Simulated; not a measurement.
Reactions of BH5OSi (`BO[SiH3]`).

Computed with an electronic-structure code on PBE0-D4/def2-TZVP structures; ΔE is electronic, products minus reactants. CBS: MP2 limit from def2 TZ/QZ plus the TZ coupled-cluster correction, frozen cores. This one scheme is used for every species. Functionals use def2-TZVPP. B3LYP here is the variant with VWN-RPA as its local correlation; programs differ in this. Elements past krypton have def2 core potentials. For Ge, In outer-core shells are correlated without core-valence functions, which leaves a few kJ/mol of doubt a bond. Scalar relativity is left out up to krypton. Each species was taken in one conformer, which may not be the lowest.

```tsv
reaction	CCSD(T)/CBS(def2) (kcal/mol)
`BO[SiH3]` + `C[CH](F)[InH2]` → `BO[SiH2]C` + `F[CH2][InH2]`	?
`BO[SiH3]` + `BC(F)[SiH3]` → `BO[SiH2]B` + `FC[SiH3]`	10.1
`BO[SiH3]` + `N[SiH2]F` → `BN[SiH2]F` + `O[SiH3]`	1.7
`BO[SiH3]` + `[OH][In]([SH])[O][SiH3]` → `[SiH3][O][In]([SH])[O][SiH3]` + `BO`	-5.0
`BO[SiH3]` + `CB(C)Cl` → `BCB(C)Cl` + `O[SiH3]`	29.4
`BO[SiH3]` + `[NH2][AlH][Cl]` → `[SiH3][NH][AlH][Cl]` + `BO`	?
`BO[SiH3]` → `OB[SiH3]`	?
`BO[SiH3]` + `[CH3][GeH]([NH2])[F]` → `B[NH][GeH]([CH3])[F]` + `O[SiH3]`	-0.3
`BO[SiH3]` → `BO` + `[SiH2]`	75.6
`BO[SiH3]` + `C[O][In]([OH])[OH]` → `C[O][In]([OH])[O][SiH3]` + `BO`	-5.3
```

(1) Fill in the missing values. (Best estimate.)

Largest T1 diagnostic: 0.017, for `C[O][In]([OH])[OH]`.

Results:

(1) Computed: `BO[SiH3]` + `C[CH](F)[InH2]` → `BO[SiH2]C` + `F[CH2][InH2]`: -9.4 kcal/mol; `BO[SiH3]` + `[NH2][AlH][Cl]` → `[SiH3][NH][AlH][Cl]` + `BO`: +7.1 kcal/mol; `BO[SiH3]` → `OB[SiH3]`: +24.9 kcal/mol.

Wall-clock times of runs on species here (3 to 13 atoms): PBE0-D4/def2-TZVPP single point (23 runs), 0.25 to 12 s each on 2 to 4 threads, plus one NVIDIA H100 GPU for one of the runs; PBE0-D4/def2-TZVP vibrational analysis (19 runs), 0.9 s to 4.8 min each on 2 to 4 threads. They ran on various AMD EPYC, Arm Neoverse and Intel Xeon processors (where recorded). Some hosts and some GPUs were shared with other jobs. The program was a development build.
